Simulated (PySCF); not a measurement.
O₂Ti, charge +1, doublet (typed; the unrestricted solution is spin-contaminated), at a GFN2-xTB geometry (such geometries of metal compounds can be far from the true shape) (the multiplicity is a formal guess).

PySCF was given this input:
```python
from pyscf import gto, scf, dft

mol = gto.M(
    atom='''
Ti    0.30137621    0.05766473    0.36104120
O     0.50471034    0.08192814   -1.28939438
O    -1.33349493   -0.24050615    0.29653107
''',
    basis='def2-svpd',
    charge=1,
    spin=1,
    verbose=4,
)

mf = dft.UKS(mol)
mf.xc = 'wb97x'
mf = mf.density_fit(auxbasis='def2-universal-jkfit')
mf.kernel()
```

Question: What does this run give for the <S^2>, number of basis functions, nuclear repulsion energy?

Answer: 
```
Quantity                         Value
-------------------------  -----------
<S^2>                            0.855
number of basis functions           80
nuclear repulsion energy   125.8310 Eh
```

These values belong to the state on which the SCF converged, which isn't shown to be the lowest.
